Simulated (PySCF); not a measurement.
Match the calculated data to a structure.

| technique | computed result |
| --- | --- |
| Dipole | 3.89 D [B3LYP/def2-SVPD] |
| Rotational structure | rotational constants A, B, C: 0.759, 0.649, 0.642 GHz [PBE0-D3(BJ)/def2-SVP] |
| 13C NMR | chemical shifts (computed TMS as zero) by class: 145.9 (2 C), 144.4 (2 C), 123.6 (1 C) ppm [GIAO B3LYP/pcSseg-1 (def2-TZVP on Hf)] |
| Polarisability | 145.8 au [B3LYP/def2-SVPD] |
| UV, strongest line | among the 10 lowest singlet transitions: S4 at 4.89 eV (254 nm, f = 0.029) [TDDFT B3LYP/def2-SVPD] |
| UV, first state | lowest singlet excitation: 3.99 eV (311 nm, f = 0.027) [TDDFT B3LYP/def2-SVPD] |
| 1H NMR | chemical shifts (computed TMS as zero) by class: 7.71 (2 H), 7.48 (2 H), 7.01 (1 H), 5.85 (1 H) ppm [GIAO B3LYP/pcSseg-1 (def2-TZVP on Hf)] |
| Triplet | lowest triplet excitation (Tamm–Dancoff): 3.37 eV [TDA B3LYP/def2-SVPD] |

Gas-phase values; electronic properties from PySCF, density fitting. Levels stand in brackets. Geometry: PBE0-D3(BJ)/def2-SVP; no solvent, vibrations or thermal averaging. Atoms past krypton carry effective core potentials; spin–orbit coupling is left out. NMR classes are plain means over equivalent atoms (diastereotopic ones count apart unless rotation or inversion swaps them), as if these changed places fast.

Question: Which candidate is it?
A. `Cl[c-]12->[Hf+]345([Cl])([Cl])([Cl])<-[cH]([cH]->3[cH]->41)[cH]->52` (Hf(C5H4Cl)Cl3)
B. `[Cl][Hf+]12345([Cl])([Cl])<-[bH-]6[cH]->1[cH]->2[cH]->3[cH]->4[cH]->56` (Hf(boratabenzene)Cl3)
C. `B[c-]12->[Hf+]345([Cl])([Cl])([Cl])<-[cH]([cH]->3[cH]->41)[cH]->52` (Hf(C5H4BH2)Cl3)

Answer: B. It is `[Cl][Hf+]12345([Cl])([Cl])<-[bH-]6[cH]->1[cH]->2[cH]->3[cH]->4[cH]->56`. 5 carbons fall into 3 classes; from least to most shielded: carbon bonded to 2 C, Hf and H (145.9 ppm, 2 C), carbon bonded to B, C, Hf and H (144.4 ppm, 2 C, up to 2.2 ppm apart in this geometry), carbon bonded to 2 C, Hf and H (123.6 ppm). Hydrogen classes from least to most shielded: 2 H on 2 like atoms (carbon bonded to 2 C, Hf and H) (7.71 ppm), 2 H on 2 like atoms (carbon bonded to B, C, Hf and H) (7.48 ppm), 1 H on a carbon bonded to 2 C, Hf and H (7.01 ppm), 1 H on a boron bonded to 2 C, Hf and H (5.85 ppm). The optimised geometry has point group C1 and is an asymmetric top. NMR values of atoms bound to Hf lack the spin–orbit term that these neighbours bring.

The others, at the same levels:
- `B[c-]12->[Hf+]345([Cl])([Cl])([Cl])<-[cH]([cH]->3[cH]->41)[cH]->52` fails: its computed 13C shifts are 135.9 (2 C), 134.3 (1 C), 126.9 (2 C) ppm, 1H shifts are 7.30 (2 H), 6.93 (2 H), 6.76 (2 H) ppm and lowest singlet excitation is 4.15 eV (299 nm, f = 0.005) (against 3.99 eV).
- `Cl[c-]12->[Hf+]345([Cl])([Cl])([Cl])<-[cH]([cH]->3[cH]->41)[cH]->52` fails: it has 4 hydrogens where the 1H data count 6; its computed 13C shifts are 130.3 (1 C), 120.9 (2 C), 117.7 (2 C) ppm, 1H shifts are 6.52 (2 H), 6.33 (2 H) ppm and lowest singlet excitation is 4.49 eV (276 nm, f = 0.003) (against 3.99 eV).

Wall time of the runs: B3LYP/pcSseg-1 Hf:def2-TZVP NMR shielding (3 runs, 14 to 16 atoms), 55 to 65 s each; TDDFT B3LYP/def2-SVPD (3 runs, 14 to 16 atoms), 7.1 to 8.9 min each; PBE0-D3(BJ)/def2-SVP geometry optimisation (16 atoms), 7.8 min. They ran on one thread of Arm Neoverse V1. This isn't a like-for-like benchmark. The hosts were shared with other jobs, which can slow a run.
